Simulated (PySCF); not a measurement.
PySCF input (PW6B95/def2-TZVPD):

```python
from pyscf import gto, scf, dft

mol = gto.M(
    atom='''
    Te    0.25471891    0.08865069   -0.20027219
    C    -1.38025393   -0.47857330    1.09351974
    H    -1.02245318   -1.15527232    1.86365400
    H    -2.10754438   -0.99218006    0.46527763
    H    -1.83386232    0.40905636    1.52410392
    ''',
    basis='def2-tzvpd',
    ecp='def2-tzvp',
    charge=0,
    spin=1,
    verbose=4,
)

mf = dft.UKS(mol, xc='pw6b95').density_fit(auxbasis='def2-universal-jkfit')
mf.grids.level = 3
mf.conv_tol = 1e-9
mf.max_cycle = 100
mf.max_memory = 1500
mf.kernel()
if not mf.converged:
    mf = mf.newton()
    mf.kernel(mf.make_rdm1())
for _ in range(2):
    mo, _, stable, _ = mf.stability(return_status=True)
    if stable:
        break
    mf.kernel(mf.make_rdm1(mo, mf.mo_occ))
mf.analyze()
```

Output:

```
ECP def2-tzvp not found for  H
ECP def2-tzvp not found for  C
PySCF version 2.14.0

[INPUT] verbose = 4
[INPUT] num. atoms = 5
[INPUT] num. electrons = 33
[INPUT] charge = 0
[INPUT] spin (= nelec alpha-beta = 2S) = 1
[INPUT] symmetry False subgroup None
[INPUT] Mole.unit = angstrom
[INPUT] Symbol           X                Y                Z      unit          X                Y                Z       unit  Magmom
[INPUT]  1 Te     0.254718910000   0.088650690000  -0.200272190000 AA    0.481348978648   0.167525524854  -0.378459589467 Bohr   0.0
[INPUT]  2 C     -1.380253930000  -0.478573300000   1.093519740000 AA   -2.608301910055  -0.904372467529   2.066452820406 Bohr   0.0
[INPUT]  3 H     -1.022453180000  -1.155272320000   1.863654000000 AA   -1.932156485391  -2.183148284091   3.521795650950 Bohr   0.0
[INPUT]  4 H     -2.107544380000  -0.992180060000   0.465277630000 AA   -3.982681673566  -1.874948579655   0.879247292587 Bohr   0.0
[INPUT]  5 H     -1.833862320000   0.409056360000   1.524103920000 AA   -3.465497534959   0.773004489911   2.880138994176 Bohr   0.0

nuclear repulsion = 58.9678608946549
number of shells = 47
number of NR pGTOs = 186
number of NR cGTOs = 123
basis = def2-tzvpd
ecp = def2-tzvp

******** <class 'pyscf.df.df_jk.DFUKS'> ********
method = DFUKS
initial guess = minao
damping factor = 0
level_shift factor = 0
DIIS = <class 'pyscf.scf.diis.CDIIS'>
diis_start_cycle = 1
diis_space = 8
diis_damp = 0
SCF conv_tol = 1e-09
SCF conv_tol_grad = None
SCF max_cycles = 100
direct_scf = False
number electrons alpha = 17  beta = 16
XC library pyscf.dft.libxc version 7.1.2
    S. Lehtola, C. Steigemann, M. J. T. Oliveira, and M. A. L. Marques,  SoftwareX 7, 1–5 (2018)
XC functionals = pw6b95
    Y. Zhao and D. G. Truhlar,  J. Phys. Chem. A 109, 5656 (2005)
radial grids:
    Treutler-Ahlrichs [JCP 102, 346 (1995); DOI:10.1063/1.469408] (M4) radial grids

becke partition: Becke, JCP 88, 2547 (1988); DOI:10.1063/1.454033
pruning grids: <function nwchem_prune>
grids dens level: 3
symmetrized grids: False
atomic radii adjust function: <function treutler_atomic_radii_adjust>
small_rho_cutoff = 0
Set gradient conv threshold to 3.16228e-05
tot grids = 65504
******** <class 'pyscf.df.df.DF'> ********
auxbasis = def2-universal-jkfit
init E= -266.333938255368
  alpha nocc = 17  HOMO = -0.746196828601853  LUMO = -0.545763106581964
  beta  nocc = 16  HOMO = -0.749534202199748  LUMO = -0.746196828601853

[...]
  beta  nocc = 16  HOMO = -0.21885033656962  LUMO = -0.140540547581235
  HOMO = -0.21885033657  LUMO = -0.140540547581  gap/eV = 2.13092
Extra cycle  E= -308.140654159692  delta_E= -8.44e-11  |g|= 3.24e-06  |ddm|= 2.45e-05
converged SCF energy = -308.140654159692  <S^2> = 0.75288418  2S+1 = 2.0028821
uhf_internal: lowest eigs of H = [0.00125808 0.22725161 0.24487909]
<class 'pyscf.df.df_jk.DFUKS'> wavefunction is stable in the internal stability analysis
**** SCF Summaries ****
Total Energy =                        -308.140654159692303
Nuclear Repulsion Energy =              58.967860894654912
One-electron Energy =                 -637.597892848310835
Two-electron Energy =                  270.489377793963627
Two-electron Coulomb Energy =          298.019612393659713
DFT Exchange-Correlation Energy =      -27.530234599696094
HOMO-LUMO gap [eV] =                     2.130917897307684
**** MO energy ****
                             alpha | beta                alpha | beta
MO #1   energy= -10.3163437030455  | -10.3166005403144  occ= 1 | 1
MO #2   energy= -6.3319473481156   | -6.32869768793918  occ= 1 | 1
MO #3   energy= -4.46010700670108  | -4.45310726750414  occ= 1 | 1
MO #4   energy= -4.45407009554043  | -4.45243058091673  occ= 1 | 1
MO #5   energy= -4.44308983051863  | -4.44218391856464  occ= 1 | 1
MO #6   energy= -1.63547610419664  | -1.62967718536179  occ= 1 | 1
MO #7   energy= -1.6348079779856   | -1.62941040142682  occ= 1 | 1
MO #8   energy= -1.62485710226903  | -1.61974591861475  occ= 1 | 1
MO #9   energy= -1.62055566746719  | -1.61956543827767  occ= 1 | 1
MO #10  energy= -1.6185561473672   | -1.61649976212922  occ= 1 | 1
MO #11  energy= -0.746091601407411 | -0.741608337570209 occ= 1 | 1
MO #12  energy= -0.608426150696445 | -0.580108556859251 occ= 1 | 1
MO #13  energy= -0.444945824950698 | -0.442800188546994 occ= 1 | 1
MO #14  energy= -0.443433869819916 | -0.43943459051478  occ= 1 | 1
MO #15  energy= -0.33600392036019  | -0.329478376142285 occ= 1 | 1
MO #16  energy= -0.2635283338759   | -0.21885033656962  occ= 1 | 1
MO #17  energy= -0.230078313295948 | -0.140540547581235 occ= 1 | 0
MO #18  energy= -0.0233682638805845 | -0.018236199743102 occ= 0 | 0
MO #19  energy= 0.0127552742210136 | 0.0154846481519808 occ= 0 | 0
MO #20  energy= 0.0230513067083687 | 0.0274288767963829 occ= 0 | 0
MO #21  energy= 0.0266111760517121 | 0.0303010070171387 occ= 0 | 0
MO #22  energy= 0.0436630228071913 | 0.0477554512086016 occ= 0 | 0
MO #23  energy= 0.0682008164855363 | 0.0720428023303447 occ= 0 | 0
MO #24  energy= 0.0725879933451629 | 0.0770909112760443 occ= 0 | 0
MO #25  energy= 0.0739828498794416 | 0.0774907546415317 occ= 0 | 0
MO #26  energy= 0.0895123018864203 | 0.0939198119085953 occ= 0 | 0
MO #27  energy= 0.0930221182484877 | 0.0939418767950867 occ= 0 | 0
MO #28  energy= 0.122025838312864  | 0.127159140634252  occ= 0 | 0
MO #29  energy= 0.125213361809552  | 0.128444715871163  occ= 0 | 0
MO #30  energy= 0.14290149569714   | 0.143741632807174  occ= 0 | 0
MO #31  energy= 0.164869882203729  | 0.167920103786479  occ= 0 | 0
MO #32  energy= 0.166081415984267  | 0.16837202191698   occ= 0 | 0
MO #33  energy= 0.167739480790565  | 0.16915649619206   occ= 0 | 0
MO #34  energy= 0.203994779438984  | 0.212906959047741  occ= 0 | 0
MO #35  energy= 0.213892380820812  | 0.215649193839432  occ= 0 | 0
MO #36  energy= 0.247940839251442  | 0.249133559287285  occ= 0 | 0
MO #37  energy= 0.262199417216906  | 0.266673174751884  occ= 0 | 0
MO #38  energy= 0.26577931132547   | 0.271428417846992  occ= 0 | 0
MO #39  energy= 0.268594694023155  | 0.272257259002893  occ= 0 | 0
MO #40  energy= 0.285053044588782  | 0.289892716199622  occ= 0 | 0
MO #41  energy= 0.289372372778611  | 0.291896584131301  occ= 0 | 0
MO #42  energy= 0.2901558356625    | 0.294425195313468  occ= 0 | 0
MO #43  energy= 0.318267529249739  | 0.321091657138393  occ= 0 | 0
MO #44  energy= 0.319910941377741  | 0.325979733653101  occ= 0 | 0
MO #45  energy= 0.319961440736624  | 0.326696135035596  occ= 0 | 0
MO #46  energy= 0.338357366290972  | 0.344017693802351  occ= 0 | 0
MO #47  energy= 0.341360300665     | 0.34929582532373   occ= 0 | 0
MO #48  energy= 0.346190052701938  | 0.351987094868074  occ= 0 | 0
MO #49  energy= 0.395523846070273  | 0.410916850120285  occ= 0 | 0
MO #50  energy= 0.400737631513198  | 0.413291650871242  occ= 0 | 0
MO #51  energy= 0.430236607322216  | 0.435903865876654  occ= 0 | 0
MO #52  energy= 0.462100606555147  | 0.465513402924728  occ= 0 | 0
MO #53  energy= 0.468300242874452  | 0.470117511305795  occ= 0 | 0
MO #54  energy= 0.497804503988117  | 0.504056015856127  occ= 0 | 0
MO #55  energy= 0.55945771129398   | 0.566349543666615  occ= 0 | 0
MO #56  energy= 0.565864321111177  | 0.573764615316787  occ= 0 | 0
MO #57  energy= 0.570224713558035  | 0.57890084882758   occ= 0 | 0
MO #58  energy= 0.684885188044721  | 0.687696021457761  occ= 0 | 0
MO #59  energy= 0.700577680860241  | 0.702973500412326  occ= 0 | 0
MO #60  energy= 0.704998395492124  | 0.705611094726571  occ= 0 | 0
MO #61  energy= 0.725999681351965  | 0.730805529564313  occ= 0 | 0
MO #62  energy= 0.779116687796373  | 0.791175769356433  occ= 0 | 0
MO #63  energy= 0.794110361823517  | 0.799570519093032  occ= 0 | 0
MO #64  energy= 0.822835162532417  | 0.852732733760653  occ= 0 | 0
MO #65  energy= 0.834197088784936  | 0.863046276897682  occ= 0 | 0
MO #66  energy= 0.864542314655953  | 0.882247971619992  occ= 0 | 0
MO #67  energy= 0.869200351688253  | 0.885702939363718  occ= 0 | 0
MO #68  energy= 0.95093620384538   | 0.960656207426428  occ= 0 | 0
MO #69  energy= 1.0097836070884    | 1.01402932961257   occ= 0 | 0
MO #70  energy= 1.01148048415783   | 1.02477340654272   occ= 0 | 0
MO #71  energy= 1.09138697758051   | 1.09718462120689   occ= 0 | 0
MO #72  energy= 1.09376399299359   | 1.09842979615322   occ= 0 | 0
MO #73  energy= 1.12580811825021   | 1.13128351542668   occ= 0 | 0
MO #74  energy= 1.13227385864732   | 1.15505476675466   occ= 0 | 0
MO #75  energy= 1.14920617064175   | 1.15566270649376   occ= 0 | 0
MO #76  energy= 1.44207324862256   | 1.45017987509261   occ= 0 | 0
MO #77  energy= 1.44342213520542   | 1.4574214958143    occ= 0 | 0
MO #78  energy= 1.46329617808601   | 1.48587708734828   occ= 0 | 0
MO #79  energy= 1.46714236849908   | 1.48635854209271   occ= 0 | 0
MO #80  energy= 1.53878369623139   | 1.56139618030947   occ= 0 | 0
MO #81  energy= 1.55986607348836   | 1.5657812020825    occ= 0 | 0
MO #82  energy= 1.60124821949964   | 1.60255075803917   occ= 0 | 0
MO #83  energy= 1.72561590216393   | 1.72707923682303   occ= 0 | 0
MO #84  energy= 1.73907320771339   | 1.73997340544598   occ= 0 | 0
MO #85  energy= 1.74088102407536   | 1.74114523481658   occ= 0 | 0
MO #86  energy= 1.89173409050219   | 1.89429560477364   occ= 0 | 0
MO #87  energy= 1.93110160340388   | 1.9344142081719    occ= 0 | 0
MO #88  energy= 1.93473442027984   | 1.93586514099284   occ= 0 | 0
MO #89  energy= 2.12674794954697   | 2.12820445503082   occ= 0 | 0
MO #90  energy= 2.26404536939437   | 2.26511349583011   occ= 0 | 0
MO #91  energy= 2.27472573193223   | 2.27693946113189   occ= 0 | 0
MO #92  energy= 2.39275686705343   | 2.39538506671435   occ= 0 | 0
MO #93  energy= 2.42883133200428   | 2.4307083565877    occ= 0 | 0
MO #94  energy= 2.44690010797889   | 2.44789985478613   occ= 0 | 0
MO #95  energy= 2.63396243243372   | 2.63538945044423   occ= 0 | 0
MO #96  energy= 2.64375033943338   | 2.64423286313862   occ= 0 | 0
MO #97  energy= 2.86048995163573   | 2.8607409812626    occ= 0 | 0
MO #98  energy= 2.86794102628655   | 2.87624627059084   occ= 0 | 0
MO #99  energy= 2.87353349582487   | 2.88182315545203   occ= 0 | 0
MO #100 energy= 2.88758388708322   | 2.89316588359858   occ= 0 | 0
MO #101 energy= 2.89626328158956   | 2.90114205549155   occ= 0 | 0
MO #102 energy= 3.01043815530434   | 3.0143955446291    occ= 0 | 0
MO #103 energy= 3.01174944107429   | 3.01767131523439   occ= 0 | 0
MO #104 energy= 3.09822924914677   | 3.09997849460917   occ= 0 | 0
[...]
```

It need not be the lowest isomer of its formula.
